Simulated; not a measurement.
The numbers below are computed, except where a source is named.
Cm3+, configuration [Rn] 5f6 7d1 (not the ground configuration).

Level of theory: non-relativistic Kohn-Sham, BLYP, spin-polarised, spherical densities, point nucleus; open shells are filled with parallel spins first (spin-orbit coupling, left out, can overturn this in heavy ions); relativity is left out, which matters for an element this heavy (a radial shooting solver on a logarithmic mesh with Libxc functionals).

Energy parts (eV):
| part | energy |
|---|---|
| total | -772685.33 |
| kinetic | 772562.91 |
| electron-nucleus | -1829658.73 |
| Hartree | 297107.07 |
| exchange-correlation | -12696.58 |

Orbitals (lengths in bohr, moments of r in powers of bohr; r(90%) holds 90 % of the orbital's charge):
| orbital | occ. | eigenvalue (eV) | r(90%) | <r> |
|---|---|---|---|---|
| 1s up | 1 | -109791.0 | 0.0280 | 0.01575 |
| 1s down | 1 | -109791.0 | 0.0280 | 0.01575 |
| 2s up | 1 | -19238.30 | 0.101 | 0.06580 |
| 2s down | 1 | -19238.21 | 0.101 | 0.06580 |
| 2p up | 3 | -18642.38 | 0.0893 | 0.05545 |
| 2p down | 3 | -18642.33 | 0.0893 | 0.05545 |
| 3s up | 1 | -4943.693 | 0.237 | 0.1633 |
| 3s down | 1 | -4942.585 | 0.237 | 0.1633 |
| 3p up | 3 | -4649.315 | 0.230 | 0.1547 |
| 3p down | 3 | -4648.297 | 0.230 | 0.1547 |
| 3d up | 5 | -4098.985 | 0.206 | 0.1338 |
| 3d down | 5 | -4098.234 | 0.206 | 0.1338 |
| 4s up | 1 | -1301.443 | 0.491 | 0.3458 |
| 4s down | 1 | -1301.023 | 0.491 | 0.3458 |
| 4p up | 3 | -1163.499 | 0.495 | 0.3444 |
| 4p down | 3 | -1163.049 | 0.495 | 0.3444 |
| 4d up | 5 | -905.6846 | 0.499 | 0.3390 |
| 4d down | 5 | -905.1411 | 0.499 | 0.3389 |
| 4f up | 7 | -546.8982 | 0.495 | 0.3225 |
| 4f down | 7 | -546.0374 | 0.495 | 0.3224 |
| 5s up | 1 | -314.3803 | 0.991 | 0.7046 |
| 5s down | 1 | -310.6834 | 0.989 | 0.7031 |
| 5p up | 3 | -259.4141 | 1.04 | 0.7313 |
| 5p down | 3 | -255.5754 | 1.03 | 0.7296 |
| 5d up | 5 | -162.3915 | 1.16 | 0.8021 |
| 5d down | 5 | -158.3172 | 1.16 | 0.8008 |
| 5f up | 6 | -49.3354 | 1.64 | 1.064 |
| 5f down | 0 | -45.4258 | 1.68 | 1.082 |
| 6s up | 1 | -71.1179 | 2.15 | 1.523 |
| 6s down | 1 | -68.6989 | 2.18 | 1.545 |
| 6p up | 3 | -54.6763 | 2.38 | 1.676 |
| 6p down | 3 | -52.7388 | 2.43 | 1.707 |
| 7d up | 1 | -13.3213 | 6.79 | 4.885 |

The highest occupied level is 7d up at -13.321 eV. The configuration is held as typed, so some empty levels lie below it. The electron density at the nucleus is 6.396e+05 e/bohr^3. The density falls to 0.001 e/bohr^3 at r = 4.95 bohr. Virial ratio -V/T = 2.00016. Spin moment in Bohr magnetons: 7.

Time and hardware: the run behind this took 0.39 s of wall time on one thread (processor not recorded).
